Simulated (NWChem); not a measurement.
System: GaNH$_{5}$F; SMILES of its parts N.[GaH2][F]

NWChem input:

```
start job
memory heap 200 mb stack 900 mb global 1100 mb
geometry units angstroms noautoz
  Ga    -0.435270     0.281155    -0.001052
  H     -0.857402     0.541431     1.500044
  H     -1.389065     0.292382    -1.261753
  F      1.245352     0.809645    -0.372249
  N      0.307338    -1.748574     0.039008
  H      1.288127    -1.552004    -0.167791
  H     -0.064708    -2.364306    -0.681948
  H      0.248146    -2.217761     0.941050
end
basis spherical
  * library 6-31g*
end
dft
  xc xctpssh
  iterations 150
  mulliken
end
task dft energy
```

Excerpt of the output:

```
             Northwest Computational Chemistry Package (NWChem) 7.3.0
             --------------------------------------------------------

 CS  symmetry detected

                             Geometry "geometry" -> ""
                             -------------------------

 Output coordinates in angstroms (scale by  1.889725989 to convert to a.u.)

  No.       Tag          Charge          X              Y              Z
 ---- ---------------- ---------- -------------- -------------- --------------
    1 Ga                  31.0000    -0.43489121     0.29106558     0.00000000
    2 H                    1.0000    -1.13899099     0.39311063     1.41175543
    3 H                    1.0000    -1.13899099     0.39311063    -1.41175543
    4 F                    9.0000     1.25765878     0.90494972     0.00000000
    5 N                    7.0000     0.38533062    -1.70896127     0.00000000
    6 H                    1.0000     1.37670363    -1.46292845     0.00000000
    7 H                    1.0000     0.18333130    -2.26407221    -0.82967996
    8 H                    1.0000     0.18333130    -2.26407221     0.82967996

 Effective nuclear repulsion energy (a.u.)     210.0164842910

      Symmetry information
      --------------------

 Group name             Cs
 Group number              2
 Group order               2
 No. of unique centers     6

                                 NWChem DFT Module
                                 -----------------

 Summary of "ao basis" -> "ao basis" (spherical)
 ------------------------------------------------------------------------------
       Tag                 Description            Shells   Functions and Types
 ---------------- ------------------------------  ------  ---------------------
 Ga                          6-31g*                 12       32   5s4p3d
 H                           6-31g*                  2        2   2s
 F                           6-31g*                  6       14   3s2p1d
 N                           6-31g*                  6       14   3s2p1d

      Symmetry analysis of basis
      --------------------------

        a'         48
        a"         22

            General Information
            -------------------
          SCF calculation type: DFT
          Wavefunction type:  closed shell.
          No. of atoms     :     8
          No. of electrons :    52
           Alpha electrons :    26
            Beta electrons :    26
          Charge           :     0
          Spin multiplicity:     1
          Use of symmetry is: on ; symmetry adaption is: on
          Maximum number of iterations: 150
          AO basis - number of functions:    70
                     number of shells:    34
          Convergence on energy requested:  1.00D-06
          Convergence on density requested:  1.00D-05
          Convergence on gradient requested:  5.00D-04

              XC Information
              --------------
                  TPSS hybrid Method XC Functional
                     Hartree-Fock (Exact) Exchange  0.100
                  TPSS metaGGA Exchange Functional  0.900
             TPSS03 metaGGA Correlation Functional  1.000

             Grid Information
             ----------------
          Grid used for XC integration:  medium
          Radial quadrature: Mura-Knowles
          Angular quadrature: Lebedev.
          Tag              B.-S. Rad. Rad. Pts. Rad. Cut. Ang. Pts.
          ---              ---------- --------- --------- ---------
          Ga                  1.30      112           8.0       590
          H                   0.35       45          10.0       434
          F                   0.50       49           9.0       434
          N                   0.65       49           8.0       434
          Grid pruning is: on
          Number of quadrature shells:   345
          Spatial weights used:  Erf1

      Superposition of Atomic Density Guess
      -------------------------------------

 Sum of atomic energies:       -2079.10263128

      Non-variational initial energy
      ------------------------------

 Total energy =   -2079.770469
 1-e energy   =   -3317.452831
 2-e energy   =    1027.665877
 HOMO         =      -0.348354
 LUMO         =       0.040987

      Symmetry analysis of molecular orbitals - initial
      -------------------------------------------------

  Numbering of irreducible representations:

     1 a'          2 a"

  Orbital symmetries:

     1 a'          2 a'          3 a"          4 a'          5 a'
     6 a'          7 a'          8 a'          9 a"         10 a'
    11 a'         12 a'         13 a'         14 a"         15 a'
    16 a"         17 a'         18 a'         19 a'         20 a'
    21 a"         22 a"         23 a'         24 a'         25 a'
    26 a"         27 a'         28 a'         29 a'         30 a"
    31 a'         32 a'         33 a"         34 a'         35 a'
    36 a"

     ---------------------------------------------
      Total Density - Mulliken Population Analysis
     ---------------------------------------------

    Atom       Charge   Shell Charges
 -----------   ------   -------------------------------------------------------
    1 Ga  31    30.34   2.00  2.00  6.00  2.00  5.99  1.04  0.97  0.12  0.13  6.85  2.97  0.27
    2 H    1     1.07   0.46  0.61
    3 H    1     1.07   0.46  0.61
    4 F    9     9.78   2.00  0.96  3.54  1.02  2.26  0.01
    5 N    7     8.09   2.00  0.80  2.55  0.86  1.86  0.02
    6 H    1     0.55   0.40  0.15
    7 H    1     0.55   0.41  0.14
    8 H    1     0.55   0.41  0.14

   convergence    iter        energy       DeltaE   RMS-Dens  Diis-err
 ---------------- ----- ----------------- --------- --------- ---------
 d= 0,ls=0.0,diis     1  -2082.1148812420 -2.29D+03  2.60D-02  6.66D-01
 d= 0,ls=0.0,diis     2  -2081.9087205912  2.06D-01  1.69D-02  3.23D+00
 d= 0,ls=0.0,diis     3  -2082.1994728865 -2.91D-01  1.34D-03  2.41D-02
 d= 0,ls=0.0,diis     4  -2082.2000632646 -5.90D-04  7.01D-04  1.57D-02
 d= 0,ls=0.0,diis     5  -2082.2009641119 -9.01D-04  9.70D-05  1.38D-04
  Resetting Diis
 d= 0,ls=0.0,diis     6  -2082.2009755262 -1.14D-05  1.49D-05  3.02D-06
 d= 0,ls=0.0,diis     7  -2082.2009756775 -1.51D-07  1.51D-05  8.04D-07
 d= 0,ls=0.0,diis     8  -2082.2009755726  1.05D-07  9.07D-06  1.86D-06

         Total DFT energy =    -2082.200975572628
      One electron energy =    -3319.835643079963
           Coulomb energy =     1121.898818002286
    Exchange-Corr. energy =      -94.280634785946
 Nuclear repulsion energy =      210.016484290996

 Numeric. integr. density =       51.999983014935

                  Occupations of the irreducible representations
                  ----------------------------------------------

                     irrep           alpha         beta
                     --------     --------     --------
                     a'               19.0         19.0
                     a"                7.0          7.0

                       DFT Final Molecular Orbital Analysis
                       ------------------------------------

 Vector   24  Occ=2.000000D+00  E=-3.100367D-01  Symmetry=a'
              MO Center=  3.0D-01,  6.6D-01, -5.3D-15, r^2= 2.7D+00
   Bfn.  Coefficient  Atom+Function         Bfn.  Coefficient  Atom+Function
  ----- ------------  ---------------      ----- ------------  ---------------
    40     -0.362983  4 F  py                39     -0.339889  4 F  px
    11      0.331818  1 Ga px                44     -0.252253  4 F  py
    43     -0.224476  4 F  px                10      0.133587  1 Ga s
     7     -0.130380  1 Ga px                33     -0.130489  2 H  s
    35     -0.130489  3 H  s                 34     -0.117984  2 H  s

 Vector   25  Occ=2.000000D+00  E=-2.875537D-01  Symmetry=a'
              MO Center=  8.3D-01,  4.9D-01, -3.6D-14, r^2= 2.1D+00
   Bfn.  Coefficient  Atom+Function         Bfn.  Coefficient  Atom+Function
  ----- ------------  ---------------      ----- ------------  ---------------
    40      0.504934  4 F  py                44      0.370768  4 F  py
    39     -0.252221  4 F  px                56      0.204088  5 N  s
    54      0.199453  5 N  py                43     -0.179139  4 F  px
    58      0.162867  5 N  py                10      0.130738  1 Ga s
    66     -0.100922  6 H  s                 11      0.094816  1 Ga px

 Vector   26  Occ=2.000000D+00  E=-2.546761D-01  Symmetry=a"
              MO Center= -2.9D-01,  5.2D-01,  2.2D-14, r^2= 3.1D+00
   Bfn.  Coefficient  Atom+Function         Bfn.  Coefficient  Atom+Function
  ----- ------------  ---------------      ----- ------------  ---------------
    41      0.385472  4 F  pz                13     -0.291793  1 Ga pz
    45      0.289797  4 F  pz                34     -0.269478  2 H  s
    36      0.269478  3 H  s                 33     -0.203144  2 H  s
    35      0.203144  3 H  s                  9      0.122986  1 Ga pz
    21      0.114335  1 Ga d  1              31     -0.065331  1 Ga d  1

 Vector   27  Occ=0.000000D+00  E= 2.373311D-05  Symmetry=a'
              MO Center= -2.1D-01, -8.9D-01, -2.5D-17, r^2= 6.2D+00
   Bfn.  Coefficient  Atom+Function         Bfn.  Coefficient  Atom+Function
  ----- ------------  ---------------      ----- ------------  ---------------
    56      1.005219  5 N  s                 16      0.678762  1 Ga py
    14     -0.457794  1 Ga s                 68     -0.387091  7 H  s
    70     -0.387091  8 H  s                 12      0.279616  1 Ga py
    52      0.192921  5 N  s                 10     -0.179658  1 Ga s
    66     -0.138027  6 H  s                 15     -0.124134  1 Ga px

 Vector   28  Occ=0.000000D+00  E= 3.215691D-02  Symmetry=a'
              MO Center= -4.9D-02,  2.9D-01,  1.3D-12, r^2= 6.2D+00
   Bfn.  Coefficient  Atom+Function         Bfn.  Coefficient  Atom+Function
  ----- ------------  ---------------      ----- ------------  ---------------
    15      0.700051  1 Ga px                56     -0.560660  5 N  s
    42     -0.349422  4 F  s                 68      0.343742  7 H  s
    70      0.343742  8 H  s                 16      0.319263  1 Ga py
    10     -0.295440  1 Ga s                 12      0.231209  1 Ga py
    14      0.226044  1 Ga s                 39      0.143882  4 F  px

 Vector   29  Occ=0.000000D+00  E= 6.888391D-02  Symmetry=a'
              MO Center= -1.3D+00,  4.0D-01, -1.8D-11, r^2= 6.5D+00
   Bfn.  Coefficient  Atom+Function         Bfn.  Coefficient  Atom+Function
  ----- ------------  ---------------      ----- ------------  ---------------
    14      1.062273  1 Ga s                 15     -0.719917  1 Ga px
    10      0.671173  1 Ga s                 56     -0.607636  5 N  s
    66      0.467457  6 H  s                 34     -0.382094  2 H  s
    36     -0.382094  3 H  s                 68      0.365769  7 H  s
    70      0.365769  8 H  s                 12      0.353220  1 Ga py

     ---------------------------------------------
      Total Density - Mulliken Population Analysis
     ---------------------------------------------

    Atom       Charge   Shell Charges
 -----------   ------   -------------------------------------------------------
    1 Ga  31    30.75   2.00  2.00  6.00  2.00  5.99  1.08  1.37  0.05  0.10  6.81  2.93  0.43
    2 H    1     1.02   0.48  0.54
    3 H    1     1.02   0.48  0.54
    4 F    9     9.46   2.00  0.93  3.28  1.05  2.21  0.01
    5 N    7     7.91   2.00  0.78  2.52  0.91  1.67  0.03
    6 H    1     0.61   0.49  0.12
    7 H    1     0.62   0.50  0.12
    8 H    1     0.62   0.50  0.12

     -------------------------------------------
      Total Density - Lowdin Population Analysis
     -------------------------------------------

    Atom       Charge   Shell Charges
 -----------   ------   -------------------------------------------------------
    1 Ga  31    31.02   2.00  2.00  6.00  1.98  5.91  0.75  1.35  0.29  0.37  6.62  3.06  0.71
    2 H    1     1.03   0.46  0.57
    3 H    1     1.03   0.46  0.57
    4 F    9     9.30   1.99  0.92  3.16  0.86  2.35  0.01
    5 N    7     7.45   1.99  0.72  2.35  0.56  1.79  0.04
    6 H    1     0.72   0.46  0.26
    7 H    1     0.73   0.47  0.26
    8 H    1     0.73   0.47  0.26

     Multipole analysis of the density
     ---------------------------------

     L   x y z        total         alpha         beta         nuclear
     -   - - -        -----         -----         ----         -------
     0   0 0 0     -0.000000    -26.000000    -26.000000     52.000000

     1   1 0 0      0.051165      0.025582      0.025582      0.000000
     1   0 1 0     -2.096913     -1.048456     -1.048456     -0.000000
     1   0 0 1     -0.000000     -0.000000     -0.000000      0.000000

     2   2 0 0    -23.783554    -57.770819    -57.770819     91.758084
     2   1 1 0     -2.850351      2.199902      2.199902     -7.250155
     2   1 0 1      0.000000      0.000000      0.000000      0.000000
     2   0 2 0    -15.696792    -84.879499    -84.879499    154.062207
     2   0 1 1     -0.000000     -0.000000     -0.000000      0.000000
     2   0 0 2    -22.601955    -20.876509    -20.876509     19.151063
```

Level: TPSSh/6-31G* (spherical d). All runs use the structure optimised with B3LYP/6-31G* (spherical d).
